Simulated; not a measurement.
Dibenziodolium hydroxide, `[OH-].c1ccc2c(c1)[I+]c1ccccc1-2` was relaxed with PBE0-D4 (def2-SVP) in these states: charge -1 doublet, neutral singlet. The geometries follow in no particular order.

In the def2 sets I takes a core potential; there is no spin–orbit coupling.

A:

Cartesian coordinates in Å:
```
O 1.663 3.707 0.033
H 1.268 4.153 -0.729
C 1.997 -2.739 -1.495
C 0.761 -3.187 -1.021
C -0.125 -2.303 -0.416
C 0.220 -0.951 -0.279
C 1.462 -0.513 -0.757
C 2.349 -1.396 -1.363
I 1.797 1.622 -0.472
C -0.118 1.382 0.390
C -0.780 2.451 0.968
C -2.037 2.213 1.520
C -2.587 0.928 1.483
C -1.889 -0.127 0.905
C -0.621 0.078 0.342
H 2.688 -3.441 -1.968
H 0.488 -4.239 -1.125
H -1.088 -2.667 -0.050
H 3.318 -1.049 -1.736
H -0.278 3.422 0.976
H -2.588 3.033 1.985
H -3.573 0.747 1.917
H -2.330 -1.125 0.892
```

B:

Cartesian coordinates in Å:
```
O -2.309 -2.739 2.083
H -1.555 -3.223 2.446
C 0.008 -0.317 -3.731
C 0.824 0.729 -3.270
C 0.954 1.020 -1.921
C 0.249 0.251 -0.939
C -0.573 -0.806 -1.435
C -0.696 -1.089 -2.775
I -1.537 -1.901 0.173
C -0.499 -0.428 1.297
C -0.615 -0.358 2.659
C 0.112 0.643 3.341
C 0.915 1.518 2.581
C 1.004 1.432 1.204
C 0.277 0.436 0.468
H -0.082 -0.531 -4.799
H 1.376 1.337 -3.995
H 1.598 1.844 -1.603
H -1.339 -1.912 -3.112
H -1.281 -1.075 3.149
H 0.047 0.734 4.427
H 1.488 2.298 3.095
H 1.635 2.137 0.656
```

Question: Judge from the bond lengths which geometry belongs to which state (an estimate).

Answer: A is the neutral singlet (O1–I9 2.150 Å, C6–C15 1.467 Å, C14–C15 1.403 Å); B is the charge -1 doublet (O1–I9 2.224 Å, C6–C15 1.420 Å, C14–C15 1.436 Å).

At PBE0-D4/def2-SVP the highest occupied level of the relaxed charge -1 doublet lies above zero (up to 1.12 eV). By energy differences its removal costs 0.14 eV (each at its own geometry, to the charge 0 singlet, at PBE0-D4/def2-SVP); self-interaction error and the lack of diffuse functions both raise the level.

Timing: of two timed runs behind this (PBE0-D4/def2-SVP relaxation; inputs of 23 atoms), the shorter took 2.1 min of wall time and the longer 3.1 min, on 4 threads of Arm Neoverse V2. Launch command: `dft run in.yaml --threads 4 --pin off --events-out ev --progress --plain --max-ram 6963MiB`. The hosts were shared, and the program was a development build.
